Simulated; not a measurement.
Reactions of `[CH3][AlH][O][SiH3]`.

Gas-phase electronic energies from the program, PBE0-D4/def2-TZVP geometries. CBS: MP2 limit from def2 TZ/QZ plus the TZ coupled-cluster correction, frozen cores. This one scheme is used for every species, atoms too. Open shells (•) are unrestricted, without spin–orbit coupling. Spin–orbit coupling would lower the free atoms: a little for Cl. Bonds to Ga, Ge, Se are less sure, by a few kJ/mol each and by 10 to 20 or more in all where they break to atoms, as the def2 sets lack core-valence functions. Scalar relativity is left out up to krypton. One conformer a species, not always the lowest.

Task: Order these by ΔE at CCSD(T)/CBS, lowest first. (An estimate is asked.)
A. `[CH3][AlH][O][SiH3]` + `[CH3][GeH3]` → `[CH3][AlH][GeH2][CH3]` + `O[SiH3]`
B. `[CH3][AlH][O][SiH3]` + `N[SiH2][SeH]` → `N[SiH2][Se][SiH3]` + `[CH3][AlH][OH]`
C. `[CH3][AlH][O][SiH3]` + `BC[SiH2]S[SiH3]` → `[CH3][AlH][O][SiH2][SiH3]` + `BC[SiH2]S`
D. `[CH3][AlH][O][SiH3]` + `C[SiH2]O` → `[CH3][AlH][O][SiH2]C` + `O[SiH3]`
E. `[CH3][AlH][O][SiH3]` + `CCBS` → `[CH3][AlH][BH]S` + `CCO[SiH3]`
F. `[CH3][AlH][O][SiH3]` + `C[O][Ga]([OH])[SH]` → `C[O][Ga]([SH])[O][SiH3]` + `[CH3][AlH][OH]`
G. `[CH3][AlH][O][SiH3]` + Cl• → `[CH3][Al][O][SiH3]`• + HCl
H. `[CH3][AlH][O][SiH3]` + `[SiH3]N[SiH3]` → `[CH3][AlH][N]([SiH3])[SiH3]` + `O[SiH3]`

Result: G (-18.5 kcal/mol), D (0.0 kcal/mol), F (+2.0 kcal/mol), B (+9.5 kcal/mol), H (+13.4 kcal/mol), C (+16.2 kcal/mol), A (+34.7 kcal/mol), E (+64.8 kcal/mol).

Largest T1 diagnostic: 0.014, for `[CH3][AlH][BH]S`.

Wall-clock times of runs on species here (2 to 15 atoms): PBE0-D4/def2-TZVP relaxation (21 runs), 0.65 s to 2.7 min each on 2 to 4 threads, plus one NVIDIA H100 GPU for 3 of the runs; PBE0-D4/def2-TZVP vibrational analysis (13 runs), 1.5 s to 4.3 min each on 2 to 4 threads. They ran on various AMD EPYC, Arm Neoverse and Intel Xeon processors (where recorded). Some hosts and some GPUs were shared, so the times are rough. The program was a development build.
